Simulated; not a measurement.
# A relaxation, step by step

CH5AlClNO, singlet, PBE0-D4/def2-TZVP. Settings:

```yaml
hamiltonian: {xc: pbe0, dispersion: d4}
relax: {f_tol: 0.005, max_steps: 200}
```

Start, a step off a saddle point along its unstable mode:

```
10
angstrom
Al -0.4793 -0.1945 0.8924
N 1.0688 -0.9580 0.3156
O -1.6021 -0.0828 -0.3933
C -0.5569 0.7869 -0.9381
H 0.5178 0.2838 -0.5216
Cl -0.7095 0.3719 2.8859
H 1.0621 -1.8572 -0.1404
H 1.9665 -0.7807 0.7347
H -0.8869 1.8431 -0.8403
H -0.3805 0.5874 -1.9950
```

| step | energy less the last (meV) | largest force component (eV/Å) |
| --- | --- | --- |
| 1 | 1968.3 | 1.990 |
| 4 | 628.1 | 0.651 |
| 7 | 275.8 | 0.836 |
| 10 | 54.7 | 0.319 |
| 13 | 18.8 | 0.347 |
| 16 (rejected trial) | 4.0 | 0.089 |
| 19 | 3.0 | 0.028 |
| 22 | 2.2 | 0.062 |
| 25 | 1.2 | 0.045 |
| 28 | 0.6 | 0.029 |
| 31 | 0.3 | 0.035 |
| 34 | 0.1 | 0.026 |
| 37 | 0.0 | 0.003 |
| 40 | 0.0 | 0.003 |
| 42 | 0.0 | 0.004 |

Step 4, positions (Å) and forces (eV/Å):

```
atom       x       y       z      Fx      Fy      Fz
 Al1  -0.381  -0.384   0.869  -0.082  -0.139   0.195
  N2   1.173  -1.132   0.465   0.049  -0.193   0.568
  O3  -1.527  -0.068  -0.369   0.651   0.197   0.074
  C4  -0.657   0.857  -1.045  -0.373   0.026  -0.267
  H5   0.393   0.704  -0.739   0.207   0.243  -0.201
 Cl6  -0.635   0.458   2.769   0.004  -0.047  -0.041
  H7   1.253  -1.949  -0.117   0.129   0.043  -0.076
  H8   1.947  -1.073   1.119  -0.209  -0.209  -0.179
  H9  -0.913   1.895  -0.826  -0.217   0.075  -0.083
 H10  -0.652   0.691  -2.125  -0.159   0.002   0.008
```

Step 13, positions (Å) and forces (eV/Å):

| atom | x | y | z | Fx | Fy | Fz |
| --- | --- | --- | --- | --- | --- | --- |
| Al1 | -0.074 | -0.286 | 1.139 | 0.048 | 0.015 | 0.033 |
| N2 | 1.245 | -1.397 | 0.818 | -0.049 | 0.037 | -0.082 |
| O3 | -0.729 | 0.746 | 0.007 | -0.133 | -0.146 | 0.148 |
| C4 | -0.728 | 1.088 | -1.337 | 0.087 | 0.347 | -0.066 |
| H5 | 0.293 | 1.199 | -1.724 | -0.017 | -0.023 | -0.055 |
| Cl6 | -0.854 | -0.214 | 3.074 | 0.011 | 0.021 | 0.016 |
| H7 | 1.607 | -1.623 | -0.092 | 0.043 | 0.049 | -0.044 |
| H8 | 1.731 | -1.916 | 1.527 | 0.002 | -0.098 | 0.099 |
| H9 | -1.238 | 2.052 | -1.463 | 0.047 | -0.089 | -0.031 |
| H10 | -1.252 | 0.352 | -1.951 | -0.040 | -0.114 | -0.019 |

Step 25, positions (Å) and forces (eV/Å):

| atom | x | y | z | Fx | Fy | Fz |
| --- | --- | --- | --- | --- | --- | --- |
| Al1 | -0.122 | -0.277 | 1.157 | 0.012 | -0.002 | -0.009 |
| N2 | 1.257 | -1.297 | 0.783 | -0.007 | 0.008 | -0.008 |
| O3 | -0.870 | 0.712 | 0.033 | -0.006 | -0.011 | 0.009 |
| C4 | -0.724 | 1.030 | -1.318 | 0.008 | 0.005 | -0.042 |
| H5 | 0.288 | 0.824 | -1.694 | -0.045 | 0.009 | 0.011 |
| Cl6 | -0.879 | -0.282 | 3.102 | 0.001 | -0.001 | 0.000 |
| H7 | 1.692 | -1.380 | -0.121 | -0.007 | 0.001 | 0.014 |
| H8 | 1.719 | -1.885 | 1.456 | 0.002 | 0.000 | -0.001 |
| H9 | -0.927 | 2.095 | -1.469 | 0.011 | -0.037 | 0.001 |
| H10 | -1.435 | 0.460 | -1.929 | 0.032 | 0.028 | 0.025 |

Last step (42):

Al1  (-0.141, -0.296, 1.151)
N2  (1.302, -1.232, 0.800)
O3  (-0.914, 0.665, 0.019)
C4  (-0.741, 1.003, -1.324)
H5  (0.146, 0.534, -1.771)
Cl6  (-0.946, -0.373, 3.074)
H7  (1.772, -1.270, -0.089)
H8  (1.772, -1.811, 1.475)
H9  (-0.635, 2.088, -1.428)
H10  (-1.614, 0.692, -1.906)
(Å)

The run took about 2.6 min on 4 CPU threads of an Arm Neoverse V1 (shared host).
